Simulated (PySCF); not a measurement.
Compound: Si(tBu)H3, C4H12Si.
SMILES: `CC(C)(C)[SiH3]`

The calculation used TDDFT wB97X-D/def2-SVPD, vertical, gas phase, core orbitals frozen in the response in PySCF 2.14.0, density-fitted response routines. Isolated species at its PBE0-D3(BJ)/def2-SVP geometry, gas phase.

Broadening: Gaussians 0.5 eV wide at half height, area fixed by f = 4.319×10⁻⁹ ∫ε dν̃. The width is an assumption, not a result. The curve ends short of the highest state used, and states not computed would add to its high-energy end.

E (eV), ε (L mol⁻¹ cm⁻¹) and a bar:
```
     6.91          0 
     6.96          0 
     7.01          1 
     7.06          1 
     7.11          2 
     7.16          4 
     7.21          6 
     7.26         10 
     7.31         15 
     7.36         22 
     7.41         29 
     7.46         38 
     7.51         47 
     7.56         54 
     7.61         61 
     7.66         67 
     7.71         76 
     7.76         95 
     7.81        139 
     7.86        232 
     7.91        419 
     7.96        765 #
     8.01       1361 #
     8.06       2324 ##
     8.11       3780 ####
     8.16       5840 ######
     8.21       8557 #########
     8.26      11888 #############
     8.31      15652 #################
     8.36      19534 #####################
     8.41      23112 #########################
     8.46      25938 ############################
     8.51      27637 ##############################
     8.56      27998 ##############################
     8.62      26696 #############################
     8.67      24457 ##########################
```

Question: Where are the band maxima, and which computed states make them?

Answer: 145 nm (8.55 eV), ε about 28000, made up of S4 (95%) (ε in L mol⁻¹ cm⁻¹; maxima over ε = 5, shares over 10%). The states used: S1 7.66 eV (f 0.0011); S2 8.36 eV (f 0.0044); S3 8.37 eV (f 0.0043); S4 8.54 eV (f 0.497); S5 8.89 eV (f 0.028); S6 8.89 eV (f 0.028); S7 9.06 eV (f 0.034); S8 9.26 eV (f 0.072); S9 9.27 eV (f 0.071).

Question: What would ε be at 8.55 eV, the highest of these maxima, with half the width (0.25 eV)?

Answer: About 53400 L mol⁻¹ cm⁻¹ against 28000, a factor of about 1.9; a lone state at its own centre would give exactly 2.

Question: Coming from long wavelengths, where does ε first pass 100 L mol⁻¹ cm⁻¹?

Answer: At about 160 nm (7.77 eV), 0.11 eV above S1.

Without π bonds the low states are Rydberg-like; a valence basis with one diffuse set may place them up to an eV too high.

Cost: the TDDFT wB97X-D/def2-SVPD run behind this (17 atoms in its input) took 47 s of wall time on one thread of Arm Neoverse V1, with a peak memory of 0.93 GiB. The host was shared with other jobs, which can slow a run.
